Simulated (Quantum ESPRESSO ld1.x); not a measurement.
Species: Md LXXXII. Configuration: [Ar] 3d2. Method: Dirac Kohn-Sham, relativistic LDA (MacDonald-Vosko exchange, VWN5 correlation), spin-unpolarised, spherical densities, point nucleus; open shells fill j = l - 1/2 first; computed with ld1.x of Quantum ESPRESSO 7.5.

Normalised radial functions P(r) = r R(r) (large component), r in bohr:

| r | 2s1/2 | 3p1/2 | 3p3/2 |
|---|---|---|---|
| 0.0007654 | 1.3122 | 0.1482 | 0.0108 |
| 0.0009499 | 1.4826 | 0.1759 | 0.0160 |
| 0.00117 | 1.6581 | 0.2083 | 0.0233 |
| 0.001452 | 1.8485 | 0.2495 | 0.0343 |
| 0.001802 | 2.0409 | 0.3003 | 0.0503 |
| 0.002236 | 2.2255 | 0.3631 | 0.0736 |
| 0.002775 | 2.3879 | 0.4411 | 0.1069 |
| 0.003444 | 2.5080 | 0.5376 | 0.1543 |
| 0.004274 | 2.5593 | 0.6567 | 0.2209 |
| 0.005263 | 2.5127 | 0.7959 | 0.3089 |
| 0.006531 | 2.3271 | 0.9685 | 0.4320 |
| 0.008106 | 1.9618 | 1.1691 | 0.5941 |
| 0.01006 | 1.3815 | 1.3916 | 0.8000 |
| 0.01249 | 0.5688 | 1.6200 | 1.0486 |
| 0.0155 | -0.4601 | 1.8237 | 1.3273 |
| 0.01923 | -1.6361 | 1.9526 | 1.6047 |
| 0.02368 | -2.7830 | 1.9404 | 1.8168 |
| 0.02939 | -3.8017 | 1.7052 | 1.8959 |
| 0.03648 | -4.4304 | 1.1688 | 1.7250 |
| 0.04527 | -4.4983 | 0.3039 | 1.2061 |
| 0.05618 | -3.9695 | -0.8174 | 0.3059 |
| 0.06973 | -2.9979 | -1.9867 | -0.8746 |
| 0.08654 | -1.8893 | -2.8843 | -2.0632 |
| 0.1066 | -0.9881 | -3.2037 | -2.8573 |
| 0.1322 | -0.3905 | -2.8585 | -3.0145 |
| 0.1641 | -0.1124 | -2.0178 | -2.4692 |
| 0.2037 | -0.0219 | -1.0926 | -1.5497 |
| 0.2528 | -0.0026 | -0.4322 | -0.7169 |
| 0.3138 | -0.0002 | -0.1169 | -0.2306 |
| 0.3894 | 0.0000 | -0.0199 | -0.0478 |

2s1/2: eigenvalue -35181 eV, 1 radial node at r = 0.0141 bohr, <r> = 0.0485 bohr, 90 % of the charge inside 0.0773 bohr. 3p1/2: eigenvalue -13285.0 eV, 1 radial node at r = 0.0482 bohr, <r> = 0.113 bohr, 90 % of the charge inside 0.171 bohr. 3p3/2: eigenvalue -11655.3 eV, 1 radial node at r = 0.0596 bohr, <r> = 0.131 bohr, 90 % of the charge inside 0.195 bohr.

The calculation behind this took 0.65 s (wall time) on one thread of Intel Xeon at 2.6 GHz. The host was shared with other jobs.
